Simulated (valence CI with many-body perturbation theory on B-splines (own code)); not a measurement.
The numbers below are computed, except where a source is named.
Fr74+: input, log and results

Method: valence CI with perturbative core correlation (CI+MBPT): three valence electrons over a frozen Dirac-Fock core [Ne], a basis of 6 s, 6 p, 5 d, 3 f, 1 g functions for each j, with the one-electron correlation potential Σ1 (screened to all orders), the two-electron term Σ2, the three-electron term Σ3, Breit, model QED; selected single and double excitations, second order for the rest, scaled by the run's own slope (own B-spline code, finite nucleus).

Command, and the settings that its task file holds:

```sh
python run_cv.py task.json out
```

```
atom Fr  Z=87  mass_number=223  rms_radius_fm=5.6951
core [Ne]
valence 3s2 3p1
avg = 1
basis = S
breit = 1
cap = 10000
capref = 1200
cscale = 1
de = 0.0
dress = 0
eps = 2e-08
extrap = 1
h = 0.27
hh = 1
l2 = 3
lcore = 6
maxit = 60
n2 = 5
natural = 1
nlev = 20
nno = [3, 3, 3, 2, 1]
nroot = 26
nsp = [3, 3, 2, 1, 0]
pt2 = 1
qed = 1
rmax = 0.47
rpa = 1
s1 = 1
s2 = 1
s3 = 1
screen = 1
tol = 2e-05
whole = 1
```

It took 7.7 s on 1 thread of Arm Neoverse V1, on a shared host.

Log. The first blocks belong to the next ion, which gives the ionisation energy. Fields: 2J, parity (1 odd), roots, reference size, generating configurations, candidates as configurations/state functions, variational space P, stored matrix elements, Davidson steps; e2 is the range of second-order energies in hartree. The first line gives the box (bohr), its intervals, the orbitals and the steps of their self-consistent field. Window is the range of levels sought, series limit the energy at which the first omitted orbital would enter, core excitation an estimate of the first excitation out of the core, left out the lowest levels not solved, and shifts from estimates the range by which levels moved from their first estimate, all in cm⁻¹.

```
rmax 0.5 intervals 50 orbitals 36 references ['3s2 3p', '3s2 3d', '3s 3p2', '3s 3p 3d', '3p3'] scf 2 t 0.5
2J=0 par=0 roots 2 ref 15 generators 2 cand 92/92 P 106/106 nnz 0 it 0
2J=0 par=0 roots 2 ref 15 generators 4 cand 1/1 P 107/107 nnz 0 it 0
   second order: generators 5 cand 0/0 e2 -0.00000 -0.00000
reference levels 314, estimated 70, window 14438441 1/cm; series limit 37594045, core excitation 93705819
2J=1 par=1 roots 3 ref 29 generators 7 cand 256/377 P 942/1390 nnz 0 it 3
2J=1 par=1 roots 3 ref 29 generators 8 cand 208/321 P 998/1464 nnz 0 it 4
   second order: generators 10 cand 152/247 e2 -0.00000 -0.00000
2J=1 par=0 roots 4 ref 29 generators 6 cand 152/212 P 1040/1539 nnz 0 it 3
2J=1 par=0 roots 4 ref 29 generators 8 cand 124/176 P 1084/1597 nnz 0 it 4
   second order: generators 9 cand 80/118 e2 -0.00000 -0.00000
2J=3 par=1 roots 6 ref 46 generators 7 cand 231/497 P 1181/2423 nnz 0 it 4
2J=3 par=1 roots 6 ref 46 generators 13 cand 194/417 P 1238/2564 nnz 1.1e+06 it 4
   second order: generators 14 cand 137/276 e2 -0.00000 -0.00000
2J=3 par=0 roots 6 ref 44 generators 9 cand 171/345 P 1248/2557 nnz 1.1e+06 it 3
2J=3 par=0 roots 6 ref 44 generators 12 cand 128/267 P 1271/2602 nnz 1.1e+06 it 3
   second order: generators 13 cand 105/222 e2 -0.00000 -0.00000
2J=5 par=0 roots 5 ref 42 generators 8 cand 247/562 P 1222/2731 nnz 1.3e+06 it 3
2J=5 par=0 roots 5 ref 42 generators 11 cand 169/372 P 1272/2842 nnz 1.4e+06 it 4
   second order: generators 12 cand 119/261 e2 -0.00000 -0.00000
2J=5 par=1 roots 4 ref 41 generators 5 cand 268/655 P 1156/2575 nnz 1.1e+06 it 3
2J=5 par=1 roots 4 ref 41 generators 8 cand 214/517 P 1215/2737 nnz 1.3e+06 it 4
   second order: generators 11 cand 155/355 e2 -0.00000 -0.00000
2J=7 par=1 roots 2 ref 28 generators 3 cand 406/973 P 915/1969 nnz 0 it 3
2J=7 par=1 roots 2 ref 28 generators 4 cand 285/687 P 1000/2164 nnz 0 it 4
   second order: generators 5 cand 200/492 e2 -0.00000 -0.00000
left out: unestimated 21602518, estimated 16603031, shifts from estimates -0 to 0
operators 0.5
```

The Davidson iterations converged. The settings are bad on purpose, so the numbers may not be properties of the ion.

The last digits are not significant, and no measured levels were compared; by estimate large intervals hold to a few tenths of a per cent, small ones and those within an open d or f shell to about a per cent.

```yaml
Valence_energy: -1142.127 hartree
Ionisation_energy: "10070 eV (NIST: 10070 ± 90 eV (theoretical))"
Reference_configurations_for_the_orbitals: 3s2 3p, 3s2 3d, 3s 3p2, 3s 3p 3d, 3p3
Radial_orbitals: 36
Box_radius: 0.47 bohr
Largest_variational_space: 2842
Lowest_levels: (3s^2 3p1/2) J=1/2 0.0, (3s 3p1/2^2) J=1/2 220.0, (3s^2 3p3/2) J=3/2 797.8, (3s 3p1/2 3p3/2) J=3/2 [a] 978.8, (3s 3p1/2 3p3/2) J=5/2 1001.9, (3s 3p1/2 3p3/2) J=3/2 [b] 1024.5, (3s 3p1/2 3p3/2) J=1/2 1039.4, (3s^2 3d3/2) J=3/2 1088.5, (3s 3p1/2 3d3/2) J=3/2 [a] 1233.1, (3s^2 3d5/2) J=5/2 1247.7, (3p1/2^2 3p3/2) J=3/2 1251.2, (3s 3p1/2 3d3/2) J=5/2 1260.0, (3s 3p1/2 3d3/2) J=1/2 1293.9, (3s 3p1/2 3d3/2) J=3/2 [b] 1306.3 eV
```

Levels are named by their leading jj configuration (3d3/2^4 stands for four electrons in 3d with j = 3/2), which in mixed levels can hold well under half, so a name can repeat and another be missing. Letters in brackets count levels of one name in rising energy.
